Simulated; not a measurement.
The numbers below are computed, except where a source is named.
All-electron atom: Ca II in [Ar] 4s0.5 4p0.5 (fractional occupations, a model configuration).

Code: a radial shooting solver on a logarithmic mesh with Libxc functionals. Model: Dirac Kohn-Sham, LDA (Slater exchange, VWN5 correlation), spin-unpolarised, spherical densities, finite nucleus; open shells are shared between the two j in proportion to 2j + 1; Fermi nuclear charge, rms radius 3.4776 fm.

Energy parts (Ry):
| part | energy |
|---|---|
| total | -1356.81486 |
| kinetic | 1366.62991 |
| electron-nucleus | -3217.07348 |
| Hartree | 561.91455 |
| exchange-correlation | -68.28583 |

Orbitals (lengths in bohr, moments of r in powers of bohr; r(90%) holds 90 % of the orbital's charge):
orbital,occ.,eigenvalue (Ry),r(90%),small-component weight
1s1/2,2,-289.9643,0.138,5.09e-03
2s1/2,2,-30.92513,0.569,8.52e-04
2p1/2,2,-25.33303,0.540,8.34e-04
2p3/2,4,-25.06279,0.543,8.26e-04
3s1/2,2,-4.00031,1.74,1.67e-04
3p1/2,2,-2.63097,1.95,1.40e-04
3p3/2,4,-2.60215,1.96,1.39e-04
3d3/2,0,-0.67012,3.37,6.52e-05
3d5/2,0,-0.66855,3.37,6.49e-05
4s1/2,0.5,-0.69662,5.23,2.37e-05
4p1/2,0.166667,-0.46904,6.39,1.67e-05
4p3/2,0.333333,-0.46660,6.42,1.66e-05
4f5/2,0,-0.08949,16.3,2.58e-06
4f7/2,0,-0.08949,16.3,2.58e-06
5s1/2,0,-0.22849,11.3,8.09e-06
5p1/2,0,-0.15926,13.9,5.87e-06
5p3/2,0,-0.15855,14.0,5.83e-06

The highest occupied level is 4p3/2 at -6.348 eV. The configuration is held as typed, so some empty levels lie below it. The electron density at the nucleus is 6119 e/bohr^3.

Time and hardware: the run behind this took 0.14 s of wall time on one thread (processor not recorded).
